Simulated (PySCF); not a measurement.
This PySCF input asks for the NMR shieldings of `N#[C][GeH2][PH2]`, CH4GeNP; the geometry comes from GFN2-xTB.

```python
import basis_set_exchange as bse
import numpy as np
from pyscf import gto, dft
from pyscf.prop import nmr

atoms = """
N    -2.564849    1.521987   -0.181404
C    -1.730579    0.740868   -0.113887
Ge   -0.315283   -0.546679    0.007150
P     1.654950    0.424400   -0.654479
H    -0.428640   -1.067953    1.421553
H    -0.756710   -1.660508   -0.906818
H     2.413398   -0.599904   -0.097058
H     1.736770    1.197201    0.500378
"""
names = dict.fromkeys(["N", "C", "Ge", "P", "H"], "pcSseg-1")
basis = {el: gto.basis.parse(bse.get_basis(n, elements=[el], fmt="nwchem")) for el, n in names.items()}
mol = gto.M(atom=atoms, basis=basis, charge=0, verbose=0)
mf = dft.RKS(mol, xc="PBE0")
mf.grids.level = 2
mf.grids.alignment = dft.numint.BLKSIZE   # the property module wants whole blocks of grid points
mf.conv_tol = 1e-9
mf.kernel()

calc = nmr.RKS(mf)   # GIAO
C = mf.mo_coeff
Co = C[:, mf.mo_occ > 0]
resp = mf.gen_response(singlet=True, hermi=2)
def vind(x):   # induced exchange potential for any number of trial vectors
    d = np.einsum("pi,xij,qj->xpq", C, 2 * x.reshape(-1, C.shape[1], Co.shape[1]), Co, optimize=True)
    return np.einsum("xpq,pi,qj->xij", resp(d - d.transpose(0, 2, 1)), C, Co, optimize=True).ravel()
mo1, _ = nmr.rhf.solve_mo1(calc, with_cphf=vind)
sigma = calc.kernel(mo1)
for i, s in enumerate(sigma):   # ppm
    print("%2d %-2s %9.2f" % (i, mol.atom_pure_symbol(i), np.trace(s) / 3))
```

Question: Give the expected output.

Answer: 
```
 0 N     -99.44
 1 C      65.73
 2 Ge   1552.08
 3 P     623.94
 4 H      26.83
 5 H      27.28
 6 H      30.43
 7 H      30.01
```

These numbers come from an equivalent density-fitted implementation of the same equations, which agrees with the script to about 0.01 ppm for H and up to a few tenths of a ppm for heavy atoms, so last digits may differ.

Relativistic effects, spin–orbit coupling among them, are left out; they matter for Ge and for the light atoms bonded to it.

Size and cost of the density-fitted run: 119 basis functions, 8.3 s wall time on 1 thread of an Arm Neoverse V2, shared host; peak memory 0.52 GiB.
